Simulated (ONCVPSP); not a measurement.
**Building the ONCV potential for Os (LDA (Perdew-Zunger), scalar-relativistic).**

Input for ONCVPSP 4.0.1:

```
# ATOM AND REFERENCE CONFIGURATION
# atsym  z   nc   nv     iexc    psfile
  Os 76.00   12    3        3      upf
#
#   n    l    f
    1    0    2.00
    2    0    2.00
    2    1    6.00
    3    0    2.00
    3    1    6.00
    3    2   10.00
    4    0    2.00
    4    1    6.00
    4    2   10.00
    4    3   14.00
    5    0    2.00
    5    1    6.00
    5    2    6.00
    6    0    1.50
    6    1    0.50
#
# PSEUDOPOTENTIAL AND OPTIMIZATION
# lmax
    2
#
#   l,   rc,      ep,       ncon, nbas, qcut
    0    2.45    0.00    4    9    3.30
    1    3.35    0.00    4    9    2.40
    2    1.60    0.00    3    7    5.80
#
# LOCAL POTENTIAL
# lloc, lpopt,  rc(5),   dvloc0
    4    2    1.35    0.00
#
# VANDERBILT-KLEINMAN-BYLANDER PROJECTORs
# l, nproj, debl
    0    2    3.20
    1    2    3.80
    2    2    0.80
#
# MODEL CORE CHARGE
# icmod, fcfact, rcfact
    0    0.00    0.00
#
# LOG DERIVATIVE ANALYSIS
# epsh1, epsh2, depsh
   -2.00    5.00    0.02
#
# OUTPUT GRID
# rlmax, drl
    6.00    0.01
#
# TEST CONFIGURATIONS
# ncnf
    4
# nvcnf
#   n    l    f
    3
    5    2    6.00
    6    0    2.00
    6    1    0.00
#
    3
    5    2    6.00
    6    0    1.00
    6    1    0.00
#
    3
    5    2    6.00
    6    0    0.00
    6    1    0.00
#
    3
    5    2    7.00
    6    0    0.00
    6    1    0.00
#
```

Command:

```bash
oncvpsp.x < Os.dat > Os.out
```

Resulting log (shortened: citation, most of the input echo, consistency checks and plot data are left out):

```
ONCVPSP  (Optimized Norm-Conservinng Vanderbilt PSeudopotential)
scalar-relativistic version 4.0.1

#   n    l    f        energy (Ha)
    1    0    2.00    -2.7128639E+03
    2    0    2.00    -4.7254425E+02
    2    1    6.00    -4.1160477E+02
    3    0    2.00    -1.0997797E+02
    3    1    6.00    -9.2088877E+01
    3    2   10.00    -7.2077862E+01
    4    0    2.00    -2.3211161E+01
    4    1    6.00    -1.7341854E+01
    4    2   10.00    -1.0056508E+01
    4    3   14.00    -1.9559355E+00
    5    0    2.00    -3.4089037E+00
    5    1    6.00    -1.9102022E+00
    5    2    6.00    -2.6899989E-01
    6    0    1.50    -2.5839137E-01
    6    1    0.50    -6.9443660E-02

Reference configufation results
  iterations    26
  all-electron total energy (Ha)   -1.72439306D+04

Begin loop to  construct optimized pseudo wave functions
and semi-local pseudopoentials for all angular momenta

   Wellstate for l =  0  n =  9
     eigenvalue =   2.9416
     asymptotic potential =   3.4416
     half-point radius =  4.7948

Calculating optimized projector #   1

 for l=   0

    Fraction of norm inside rc  0.361254
    Optimizing pswf for qcut=   3.30 a_B^-1,  ecut=   5.46 Ha
    Residual kinetic energy error=  6.93D-05 Ha
 ERROR pspot:  first pseudo wave function has node,          program will stop
 ERROR pspot: try changing psp parameters for this l
```

The run stopped because the optimised pseudo-wave of the first projector has a node, so the radial equation cannot be inverted for a potential.

The run took about 0.51 s on one core of a shared server CPU.
